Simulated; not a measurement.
Reactions of FGeH5Sn (`[F][SnH2][GeH3]`).

Calculated with an electronic-structure code (gas phase, PBE0-D4/def2-TZVP geometries, no zero-point term in ΔE). CCSD(T)/CBS is the MP2 limit (def2-TZVPP, def2-QZVPP) plus CCSD(T) − MP2 in def2-TZVPP, frozen cores. This one scheme is used for every species, atoms too. For atomizations the MP2-based limit and the directly extrapolated one differ by several kJ/mol either way, and by 10 to 25 for some Ge, Se and Sn compounds, so smaller differences from it don't rank the levels. Functionals use def2-TZVPP. No spin–orbit coupling; open shells (•) take unrestricted orbitals. Spin–orbit coupling would lower the free atoms: a little for F; clearly for Ge; strongly for Sn. def2 core potentials past Kr. Bonds to Ge, Sn are less sure, by a few kJ/mol each and by 10 to 20 or more in all where they break to atoms, as the def2 sets lack core-valence functions. Scalar relativity is left out up to krypton. One conformer a species, not always the lowest.

```json
{"reaction": "`[F][SnH2][GeH3]` + CH₄ → `[CH3][SnH2][GeH3]` + H–F", "HF/CBS(def2) (eV)": "1.05", "CCSD/CBS(def2) (eV)": "0.76", "PBE0-D4 (eV)": "0.77", "CCSD(T)/CBS(def2) (eV)": "0.74"}
{"reaction": "`[F][SnH2][GeH3]` + CH₃NH₂ → `C[NH][SnH2][F]` + GeH₄", "HF/CBS(def2) (eV)": "0.39", "CCSD/CBS(def2) (eV)": "0.41", "PBE0-D4 (eV)": "0.50", "CCSD(T)/CBS(def2) (eV)": "0.39"}
{"reaction": "`[F][SnH2][GeH3]` + `F[C](F)F`• → `[F][SnH][GeH3]`• + trifluoromethane", "HF/CBS(def2) (eV)": "-1.32", "CCSD/CBS(def2) (eV)": "-1.54", "PBE0-D4 (eV)": "-1.52", "CCSD(T)/CBS(def2) (eV)": "-1.55"}
{"reaction": "`[F][SnH2][GeH3]` + `C=CN[SiH2]C` → `C[SiH2][NH][GeH3]` + `C=[CH][SnH2][F]`", "HF/CBS(def2) (eV)": "0.08", "CCSD/CBS(def2) (eV)": "0.11", "PBE0-D4 (eV)": "0.35", "CCSD(T)/CBS(def2) (eV)": "0.10"}
{"reaction": "`[F][SnH2][GeH3]` + `[CH3][Ge]([OH])([F])[Cl]` → `[OH][Ge]([F])([Cl])[GeH3]` + `[CH3][SnH2][F]`", "HF/CBS(def2) (eV)": "0.35", "CCSD/CBS(def2) (eV)": "0.32", "PBE0-D4 (eV)": "0.30", "CCSD(T)/CBS(def2) (eV)": "0.30"}
{"reaction": "`[F][SnH2][GeH3]` + H₂ → `[GeH3][SnH3]` + H–F", "HF/CBS(def2) (eV)": "0.35", "CCSD/CBS(def2) (eV)": "0.32", "PBE0-D4 (eV)": "0.28", "CCSD(T)/CBS(def2) (eV)": "0.35"}
{"reaction": "`[F][SnH2][GeH3]` + `CN[SiH2]O` → `C[N]([GeH3])[SiH2]O` + `[F][SnH3]`", "HF/CBS(def2) (eV)": "0.39", "CCSD/CBS(def2) (eV)": "0.44", "PBE0-D4 (eV)": "0.49", "CCSD(T)/CBS(def2) (eV)": "0.42"}
{"reaction": "`[F][SnH2][GeH3]` → F• + Ge• + 5 H• + Sn•", "HF/CBS(def2) (eV)": "15.37", "CCSD/CBS(def2) (eV)": "21.46", "PBE0-D4 (eV)": "20.97", "CCSD(T)/CBS(def2) (eV)": "21.73"}
{"reaction": "`[F][SnH2][GeH3]` + `NC(=O)S` → `O=C(S)[NH][GeH3]` + `[F][SnH3]`", "HF/CBS(def2) (eV)": "0.14", "CCSD/CBS(def2) (eV)": "0.26", "PBE0-D4 (eV)": "0.32", "CCSD(T)/CBS(def2) (eV)": "0.24"}
{"reaction": "`[F][SnH2][GeH3]` + `C[SiH2]Cl` → `[F][SnH]([Cl])[GeH3]` + `C[SiH3]`", "HF/CBS(def2) (eV)": "-0.03", "CCSD/CBS(def2) (eV)": "0.00", "PBE0-D4 (eV)": "0.02", "CCSD(T)/CBS(def2) (eV)": "-0.01"}
```

Largest T1 diagnostic: 0.015, for `NC(=O)S`.

Wall-clock times of runs on species here (2 to 14 atoms): PBE0-D4/def2-TZVPP single point (26 runs), 0.05 to 12 s each on 2 to 4 threads, plus one NVIDIA H100 GPU for 2 of the runs; CCSD(T)/def2-QZVPP single point (5 runs), 0.15 to 44 s each on 2 to 4 threads; MP2/def2-QZVPP single point (20 runs), 3.6 to 29 s each on 2 to 4 threads, plus one NVIDIA H100 GPU for 4 of the runs; PBE0-D4/def2-TZVP relaxation (26 runs), 0.15 to 80 s each on 2 to 4 threads, plus one NVIDIA H100 GPU for 4 of the runs; CCSD(T)/def2-TZVPP single point (26 runs), 0.1 s to 5.7 min each on 2 to 4 threads, plus one NVIDIA H100 GPU for 4 of the runs; PBE0-D4/def2-TZVP vibrational analysis (24 runs), 0.15 s to 3.6 min each on 2 to 4 threads, plus one NVIDIA H100 GPU for 2 of the runs. They ran on various AMD EPYC, Arm Neoverse and Intel Xeon processors (where recorded). Some hosts and some GPUs were shared with other jobs. The program was a development build.
